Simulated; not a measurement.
Species: Md+. Configuration: [Rn] 5f12 7s1 7p1 (not the ground configuration).

Method: scalar-relativistic Kohn-Sham, r2SCAN, spin-polarised, spherical densities, finite nucleus; open shells are filled with parallel spins first (spin-orbit coupling, left out, can overturn this in heavy ions); meta-GGA in the generalised Kohn-Sham scheme; Fermi nuclear charge, rms radius 5.89 fm (estimated from 0.836 A^(1/3) + 0.57 fm); computed with a radial shooting solver on a logarithmic mesh with Libxc functionals.

Energy parts (eV):
part                       energy
total                  -969055.47
kinetic                1190760.74
electron-nucleus      -2499099.87
Hartree                 354533.42
exchange-correlation    -15249.76

Orbitals (lengths in bohr, moments of r in powers of bohr):
orbital  occ.  eigenvalue (eV)      <r>
1s up       1        -146379.7  0.01181
1s down     1        -146379.6  0.01181
2s up       1        -28454.45  0.04949
2s down     1        -28454.45  0.04949
2p up       3        -22762.91  0.04751
2p down     3        -22762.89  0.04751
3s up       1        -7419.230   0.1280
3s down     1        -7418.778   0.1280
3p up       3        -5868.025   0.1345
3p down     3        -5867.539   0.1345
3d up       5        -4709.085   0.1232
3d down     5        -4708.708   0.1231
4s up       1        -2007.666   0.2746
4s down     1        -2007.447   0.2747
4p up       3        -1501.691   0.2999
4p down     3        -1501.556   0.2999
4d up       5        -1057.799   0.3100
4d down     5        -1057.624   0.3100
4f up       7        -612.5844   0.2996
4f down     7        -612.2052   0.2996
5s up       1        -475.6428   0.5581
5s down     1        -474.4580   0.5576
5p up       3        -314.0845   0.6331
5p down     3        -312.4796   0.6324
5d up       5        -161.0413   0.7288
5d down     5        -159.1714   0.7283
5f up       7         -21.1571    1.033
5f down     5         -19.3919    1.040
6s up       1         -78.0704    1.218
6s down     1         -76.7103    1.224
6p up       3         -39.6774    1.535
6p down     3         -38.7949    1.536
7s up       1         -12.8977    3.279
7s down     0         -10.4525    3.226
7p up       1          -7.3068    4.283

The highest occupied level is 7p up at -7.307 eV. The configuration is held as typed, so some empty levels lie below it. The electron density at the nucleus is 1.495e+07 e/bohr^3 (large components only). Spin moment in Bohr magnetons: 4. Summed over all electrons, <r^2> = 80.54 bohr^2, which gives a Langevin (diamagnetic) susceptibility term of -63.8 x 10^-6 cm^3/mol. The density falls to 0.001 e/bohr^3 at r = 4.99 bohr.

The run behind this took 0.33 s on one thread (processor not recorded).
